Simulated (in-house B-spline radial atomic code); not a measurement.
# Neutral thorium: [Rn] 6d2 7s2

All numbers are computed (Dirac-Hartree-Fock, average of configuration; Fermi nucleus of rms radius 5.7848 fm) with a B-spline radial code for spherical atoms, not measured.

Z_r = [3n² - l(l+1)]/(2<r>); Z_e = n√(-2ε); the last column is Slater's effective charge. Values are occupation-weighted means over j. An effective charge above Z reflects the relativistic contraction of the inner shells.

```csv
shell,electrons,ε (eV),<r> (bohr),Z_r,Z_e,Slater
1s,2,-110440,0.0141,106.35,90.09,89.70
2s,2,-20641,0.05845,102.66,77.90,85.85
2p,6,-17570,0.05414,92.36,71.87,85.85
3s,2,-5254.8,0.1519,88.86,58.96,78.75
3p,6,-4371.3,0.1549,80.68,53.77,78.75
3d,10,-3448.7,0.1423,73.78,47.76,68.85
4s,2,-1365.8,0.3313,72.44,40.08,62.25
4p,6,-1068.3,0.3534,65.08,35.44,62.25
4d,10,-720.32,0.3696,56.82,29.10,50.85
4f,14,-362.74,0.37,48.65,20.65,39.45
5s,2,-314.78,0.7021,53.41,24.05,32.35
5p,6,-220.08,0.7829,46.62,20.11,32.35
5d,10,-104.05,0.9302,37.09,13.83,18.85
6s,2,-56.218,1.559,34.64,12.20,12.25
6p,6,-30.129,1.877,28.23,8.93,12.25
6d,2,-5.8671,3.111,16.39,3.94,3.65
7s,2,-5.6993,4.307,17.07,4.53,3.15
```

The least bound orbital is 7s1/2 at -5.699 eV, and it is also the most diffuse (<r> = 4.307 bohr). The part-filled 6d shell lies below the filled 7s shell in orbital energy.

Spin-orbit splittings of the orbital energies (j = l + 1/2 above j = l - 1/2 when positive): 2p 3437 eV, 3p 795.7 eV, 3d 162 eV, 4p 207.7 eV, 4d 38.71 eV, 4f 9.745 eV, 5p 47.44 eV, 5d 7.152 eV, 6p 8.588 eV, 6d 0.3342 eV.

For the 1s electron the small component carries 12.1 % of the norm, the zero-frequency Breit interaction raises the level by 473.1 eV, self-energy by 320.4 eV, and vacuum polarisation lowers it by 77.33 eV.

The density falls to 0.001 bohr⁻³ at 5.546 bohr; Σ<r²> = 114.52 bohr² gives, by the non-relativistic formula and without the paramagnetism of open shells, a Langevin diamagnetic susceptibility of -90.69×10⁻⁶ cm³/mol.

Timing: a run of the calculation behind this needed 2 s of wall time on one thread (processor not recorded).
